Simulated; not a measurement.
Reactions of Cl$_{2}$GaHS (`[SH][Ga]([Cl])[Cl]`).

Program: an electronic-structure code. Geometries: PBE0-D4/def2-TZVP. ΔE: electronic, gas phase. CBS: MP2 limit from def2 TZ/QZ plus the TZ coupled-cluster correction, frozen cores. This one scheme is used for every species, atoms too. DFT in def2-TZVPP. Open shells (•) are unrestricted, without spin–orbit coupling. Spin–orbit coupling would lower the free atoms: a little for Cl, S; clearly for Ga. Elements past krypton have def2 core potentials. Bonds to Ga, Sn are less sure, by a few kJ/mol each and by 10 to 20 or more in all where they break to atoms, as the def2 sets lack core-valence functions. Scalar relativity is left out up to krypton. Each species was taken in one conformer, which may not be the lowest. Close contacts that the SMILES don't draw, and that count in the energies: S···B 2.15 Å in `CBCS`.

```
                                                                         reaction  ωB97X-V (kJ/mol)  PBE0-D4 (kJ/mol)
                                `[SH][Ga]([Cl])[Cl]` + H₂ → `[SH][GaH][Cl]` + HCl                90                90
                                     `[SH][Ga]([Cl])[Cl]` → Cl• + `[SH][Ga][Cl]`•               433               421
                         `[SH][Ga]([Cl])[Cl]` + NH₃ → `[NH2][Ga]([Cl])[Cl]` + H₂S                45                54
                   `[SH][Ga]([Cl])[Cl]` + `CBCOC` → `C[O][Ga]([Cl])[Cl]` + `CBCS`                 4                 0
                                     `[SH][Ga]([Cl])[Cl]` → 2 Cl• + Ga• + H• + S•              1418              1406
`[SH][Ga]([Cl])[Cl]` + `[OH][SnH2][SH]` → `[OH][Ga]([SH])[Cl]` + `[SH][SnH2][Cl]`               -14               -14
                           `[SH][Ga]([Cl])[Cl]` + H–F → `[F][Ga]([SH])[Cl]` + HCl                29                39
                           `[SH][Ga]([Cl])[Cl]` + H–F → `[F][Ga]([Cl])[Cl]` + H₂S                10                25
     `[SH][Ga]([Cl])[Cl]` + `O=C=N[SiH2]O` → `O=C=[N][Ga]([Cl])[Cl]` + `O[SiH2]S`                53                55
           `[SH][Ga]([Cl])[Cl]` + `CC(C)(C)O` → `CC(C)(C)[O][Ga]([Cl])[Cl]` + H₂S                33                43
```

Problem. Give the CCSD(T)/CBS values in the same order. (An estimate is asked.)

Solution. The program gave: 91, 437, 45, -6, 1410, -15, 38, 24, 55, 33 kJ/mol.

Largest T1 diagnostic: 0.015, for `O=C=N[SiH2]O`.

Wall-clock times of runs on species here (2 to 17 atoms): PBE0-D4/def2-TZVPP single point (22 runs), 0.05 to 7 s each on 2 to 4 threads, plus one NVIDIA H100 GPU for one of the runs; wB97X-V/def2-TZVPP single point (22 runs), 0.15 to 14 s each on 2 to 4 threads, plus one NVIDIA H100 GPU for one of the runs; CCSD(T)/def2-TZVPP single point (22 runs), 0.1 s to 17 min each on 2 to 4 threads, plus one NVIDIA H100 GPU for 5 of the runs; PBE0-D4/def2-TZVP vibrational analysis (18 runs), 0.15 s to 3.7 min each on 2 to 4 threads. They ran on various AMD EPYC, Arm Neoverse and Intel Xeon processors (where recorded). Some hosts and some GPUs were shared with other jobs. The program was a development build.
